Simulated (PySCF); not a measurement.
Assignment exercise: C5H5Cl3SZr

Bonds: Zr1-C2 2.499 Å, Zr1-C4 2.486 Å, Zr1-C5 2.488 Å, Zr1-C6 2.492 Å, Zr1-C7 2.500 Å, Zr1-Cl13 2.364 Å, Zr1-Cl14 2.358 Å, Zr1-Cl15 2.355 Å, C2-S3 1.755 Å, C2-C4 1.421 Å, C2-C7 1.420 Å, C4-C5 1.417 Å, C5-C6 1.414 Å, C6-C7 1.416 Å. S3 carries H8; C4 carries H9; C5 carries H10; C6 carries H11; C7 carries H12.

[PySCF 2.14: structure optimised with PBE0-D3(BJ)/def2-SVP; shielding tensors at KT2/pcSseg-1 (def2-TZVP on Zr) (GIAO); no solvent; averaged over atoms made equivalent by symmetry, fast rotation or ring inversion; a single conformation; scalar relativity only through the core potential]

Shifts are taken against calculated references (same method and geometry level): TMS for ¹³C, ¹H.

Problem. Assign these signals to the numbered atoms. ¹³C{¹H} NMR (computed): δ 120.0 (C), 111.3 (CH), 109.5 (CH).

Solution. 
120.0 → C2, carbon bonded to 2 C, S, Zr
111.3 → C5/C6, carbon bonded to 2 C, Zr, H
109.5 → C4/C7, carbon bonded to 2 C, Zr, H

C5/C6 and C4/C7 lie closer than the usual error of such a calculation, so a measured spectrum could show them in the other order.

Problem. Assign these signals to the numbered atoms. ¹H NMR (500 MHz, computed): δ 6.28 (m, 2H), 6.22 (m, 2H), 3.86 (br s, 1H).

Solution. 
6.28 → H10/H11, hydrogen on a carbon bonded to 2 C, Zr
6.22 → H9/H12, hydrogen on a carbon bonded to 2 C, Zr
3.86 → H8, hydrogen on a sulfur bonded to C

H10/H11 and H9/H12 lie closer than the usual error of such a calculation, so a measured spectrum could show them in the other order.

Zr is described by an effective core potential, so it has no shielding of its own here; spin–orbit effects on the atoms bonded to it, which can be large, are absent, and the values of these neighbours are rough. OH/NH shifts are gas-phase values; hydrogen bonding in solution moves them, usually downfield. Shifts are as computed, not scaled to solution data. Of 1309 compounds with measured shifts, 239 miss one by over three times the rms of a fit or turn the order of signals round; such compounds aren't used in these exercises. The averaged Cl atoms aren't alike in the static structure (σ from 401 to 493 ppm); the average presumes fast exchange among these sites. Multiplicities follow the n + 1 count of equivalent neighbours, as no J values were calculated; m marks all less simple cases, F and P coupling included.

Run time: the KT2/pcSseg-1 Zr:def2-TZVP NMR shielding run behind this (15 atoms in its input) took 86 s of wall time on one thread of Arm Neoverse V1, with a peak memory of 1.4 GiB. The host was shared with other jobs.
